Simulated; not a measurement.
Reactions of GeH$_{8}$OSi$_{2}$ (`[SiH3][O][GeH2][SiH3]`).

Gas-phase electronic energies from the program, PBE0-D4/def2-TZVP geometries. CBS: MP2 limit from def2 TZ/QZ plus the TZ coupled-cluster correction, frozen cores. This one scheme is used for every species, atoms too. DFT in def2-TZVPP. Open shells (•) are unrestricted, without spin–orbit coupling. Spin–orbit coupling would lower the free atoms: a little for O, Si; clearly for Ge. Elements past krypton have def2 core potentials. Bonds to Ge, In are less sure, by a few kJ/mol each and by 10 to 20 or more in all where they break to atoms, as the def2 sets lack core-valence functions. Scalar relativity is left out up to krypton. One conformer a species, not always the lowest.

| reaction | CCSD(T)/CBS(def2) (kJ/mol) |
| --- | --- |
| `[SiH3][O][GeH2][SiH3]` → `[OH][GeH2][SiH3]` + `[SiH2]` | 340 |
| `[SiH3][O][GeH2][SiH3]` + `[OH][In]([OH])[Cl]` → `[OH][In]([Cl])[O][SiH3]` + `[SiH3][O][GeH3]` | -85 |
| `[SiH3][O][GeH2][SiH3]` → `[GeH2]` + `[SiH3]O[SiH3]` | 116 |
| `[SiH3][O][GeH2][SiH3]` → `[SiH3][O][GeH3]` + `[SiH2]` | 251 |
| `[SiH3][O][GeH2][SiH3]` + `C#CO` → `C#C[O][GeH2][SiH3]` + `O[SiH3]` | -6 |
| `[SiH3][O][GeH2][SiH3]` + `NC=O` → `O=CN[SiH3]` + `[OH][GeH2][SiH3]` | 51 |
| `[SiH3][O][GeH2][SiH3]` → Ge• + 8 H• + O• + 2 Si• | ? |
| `[SiH3][O][GeH2][SiH3]` → `[OH][GeH]([SiH3])[SiH3]` | ? |
| `[SiH3][O][GeH2][SiH3]` + NH₃ → `N[SiH3]` + `[OH][GeH2][SiH3]` | 63 |
| `[SiH3][O][GeH2][SiH3]` → `[SiH3][O][GeH]` + SiH₄ | ? |

Fill in the missing values. (Estimate.)

Computed: `[SiH3][O][GeH2][SiH3]` → Ge• + 8 H• + O• + 2 Si•: +3646.8 kJ/mol; `[SiH3][O][GeH2][SiH3]` → `[OH][GeH]([SiH3])[SiH3]`: +84.4 kJ/mol; `[SiH3][O][GeH2][SiH3]` → `[SiH3][O][GeH]` + SiH₄: +121.0 kJ/mol.

Largest T1 diagnostic: 0.016, for `[OH][In]([OH])[Cl]`.

Wall-clock times of runs on species here (3 to 12 atoms): PBE0-D4/def2-TZVPP single point (18 runs), 0.25 to 6.5 s each; PBE0-D4/def2-TZVP vibrational analysis (16 runs), 0.9 s to 4.5 min each. They ran on 2 to 4 threads of various AMD EPYC, Arm Neoverse and Intel Xeon processors (where recorded). Some hosts were shared, so the times are rough. The program was a development build.
